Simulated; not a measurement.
Sg+, 105 electrons, occupied as [Rn] 5f14 6d3 7s2. Method: Dirac Kohn-Sham, PBE, spin-unpolarised, spherical densities, finite nucleus; open shells fill j = l - 1/2 first; Fermi nuclear charge, rms radius 5.97 fm (estimated from 0.836 A^(1/3) + 0.57 fm); computed with a radial shooting solver on a logarithmic mesh with Libxc functionals.

Radial electron density D(r) = 4 pi r^2 rho(r):

```
   r/bohr * D(r) (the largest magnitude, 213, reaches the edge; | marks zero)
 0.001036 |             *
 0.001206 |               *
 0.001416 |                  *
 0.001648 |                     *
 0.001934 |                         *
 0.002269 |                            *
 0.002642 |                                *
   0.0031 |                                    *
 0.003609 |                                       *
 0.004235 |                                          *
 0.004931 |                                            *
 0.005786 |                                              *
 0.006736 |                                              *
 0.007905 |                                             *
 0.009276 |                                           *
   0.0108 |                                         *
  0.01267 |                                        *
  0.01475 |                                       *
  0.01731 |                                        *
  0.02016 |                                           *
  0.02365 |                                               *
  0.02754 |                                                   *
  0.03231 |                                                      *
  0.03792 |                                                     *
  0.04415 |                                                  *
   0.0518 |                                             *
  0.06031 |                                            *
  0.07077 |                                               *
  0.08239 |                                                   *
  0.09669 |                                                      *
   0.1126 |                                                   *
   0.1321 |                                           *
    0.155 |                                     *
   0.1805 |                                     *
   0.2118 |                                        *
   0.2465 |                                         *
   0.2893 |                                  *
   0.3368 |                        *
   0.3952 |                 *
   0.4601 |               *
     0.54 |               *
   0.6336 |              *
   0.7377 |           *
   0.8657 |        *
    1.008 |      *
    1.183 |    *
    1.377 |  *
    1.616 | *
    1.881 |*
    2.207 |*
     2.59 |*
    3.015 *
    3.539 *
    4.119 *
    4.834 *
    5.628 *
    6.604 *
    7.689 *
    9.023 *
```

D(r) has 5 maxima, at r = 0.00647, 0.0339, 0.0967, 0.231, 0.531 bohr, and minima at 0.0146, 0.0594, 0.168, 0.468 bohr, inside which lie 2.18, 10.65, 30.36, 63.85 electrons.

Timing: the calculation behind this took 0.23 s of wall time on one thread (processor not recorded).
